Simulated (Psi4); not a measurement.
Someone meant to run HF/aug-cc-pVDZ run with Psi4 on SSi, triplet, geometry from GFN2-xTB (the spin is typed, not shown lowest).

Input for Psi4:
```
memory 2 GB

molecule {
0 3
  Si   -0.00000000   -0.00000000   -1.11967259
  S     0.00000000    0.00000000    0.97971351
}

set basis aug-cc-pvdz
set reference uhf
set maxiter 3

energy('scf')
print_variables()
```

It wrote (shortened):

```
     B1        12      12
     B2        12      12
   -------------------------
    Total      54      54
   -------------------------

  ==> Iterations <==

                           Total Energy        Delta E     RMS |[F,P]|

   @DF-UHF iter SAD:  -685.70481206779925   -6.85705e+02   0.00000e+00
   @DF-UHF iter   1:  -686.30756312852145   -6.02751e-01   8.42938e-03 DIIS/ADIIS
   @DF-UHF iter   2:  -686.34195306296454   -3.43899e-02   6.75498e-03 DIIS/ADIIS
   @DF-UHF iter   3:  -686.37790931544248   -3.59563e-02   1.21304e-03 DIIS/ADIIS

PsiException: Could not converge SCF iterations in 3 iterations.

  Failed to converge.

Traceback (most recent call last):
  File "psi4", line 375, in <module>
  File "<string>", line 24, in <module>
  File "site-packages/psi4/driver/driver.py", line 533, in energy
  File "site-packages/psi4/driver/procrouting/proc.py", line 2760, in run_scf
  File "site-packages/psi4/driver/procrouting/proc.py", line 2047, in scf_helper
  File "site-packages/psi4/driver/procrouting/scf_proc/scf_iterator.py", line 93, in scf_compute_energy
  File "site-packages/psi4/driver/procrouting/scf_proc/scf_iterator.py", line 86, in scf_compute_energy
  File "site-packages/psi4/driver/procrouting/scf_proc/scf_iterator.py", line 609, in scf_iterate

psi4.driver.p4util.exceptions.SCFConvergenceError: Could not converge SCF iterations in 3 iterations.

Printing out the relevant lines from the Psithon --> Python processed input file:
    """)
    core.IO.set_default_namespace("")
    core.set_global_option("BASIS", "aug-cc-pvdz")
    core.set_global_option("REFERENCE", "uhf")
    core.set_global_option("MAXITER", 3)
--> energy('scf')
    print_variables()

!-----------------------------------------------------!
!                                                     !
!  Could not converge SCF iterations in 3 iterations. !
!                                                     !
!-----------------------------------------------------!
```

Q: What went wrong, and how is it mended?

A: maxiter is too small. The run doesn't converge: `Could not converge SCF iterations in 3 iterations.`. Mend: leave the default.
```diff
 set reference uhf
-set maxiter 3
```
The mended run converges to -686.38180 Eh.
